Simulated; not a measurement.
Values are calculated unless marked as measured or tabulated.
U2+, 90 electrons, occupied as [Rn] 5f4. Code: a radial shooting solver on a logarithmic mesh with Libxc functionals. Model: Dirac Kohn-Sham, PBEsol, spin-unpolarised, spherical densities, finite nucleus; open shells are shared between the two j in proportion to 2j + 1; Fermi nuclear charge, rms radius 5.8571 fm.

Normalised radial functions P(r) = r R(r) (large component), r in bohr:

```
   r/bohr * 5d3/2, o 7s1/2 (the largest magnitude, 1.25, reaches the edge; | marks zero, & curves that meet)
 0.001209                             *o
 0.001408                             *o
 0.001652                             *o
 0.001939                             *o
 0.002257                             *o
 0.002648                             *o
 0.003108                             *o
 0.003647                             *o
 0.004246                             *o
 0.004983                             *o
 0.005847                             *o
 0.006807                             *o
 0.007988                             *o
 0.009374                             *o
    0.011                             *o
  0.01281                             o*
  0.01503                             o*
  0.01764                             o*
  0.02053                            o|*
  0.02409                            o| *
  0.02827                            o|  *
  0.03318                           o |   *
  0.03863                           o |    *
  0.04533                            o|     *
   0.0532                            o|       *
  0.06193                             o        *
  0.07267                             |o        *
  0.08528                             | o        *
   0.1001                             | o       *
   0.1165                             | o    *
   0.1367                             | o *
   0.1604                           * o
   0.1868                      *     o|
   0.2192                 *        o  |
   0.2572              *           o  |
   0.3019               *           o |
   0.3514                    *        o
   0.4124                            *| o
   0.4839                             |   o    *
   0.5634                             |   o             *
   0.6611                             |  o                    *
   0.7759                             o                          *
   0.9105                         o   |                        *
     1.06                      o      |                    *
    1.244                      o      |              *
     1.46                        o    |         *
    1.699                            o|    *
    1.994                             |  *o
     2.34                             |*       o
    2.746                             *           o
    3.197                             *             o
    3.752                             *            o
    4.403                             *         o
    5.125                             *      o
    6.015                             *   o
    7.058                             * o
    8.283                             *o
    9.643                             &
    11.32                             &
```

5d3/2: eigenvalue -112.17 eV, 2 radial nodes at r = 0.153, 0.420 bohr, <r> = 0.871 bohr, 90 % of the charge inside 1.27 bohr. 7s1/2 (empty): eigenvalue -14.001 eV, 6 radial nodes at r = 0.0154, 0.0634, 0.163, 0.357, 0.760, 1.76 bohr, <r> = 3.60 bohr, 90 % of the charge inside 5.13 bohr.

Run time: the calculation behind this needed 0.26 s of wall time on one thread (processor not recorded).
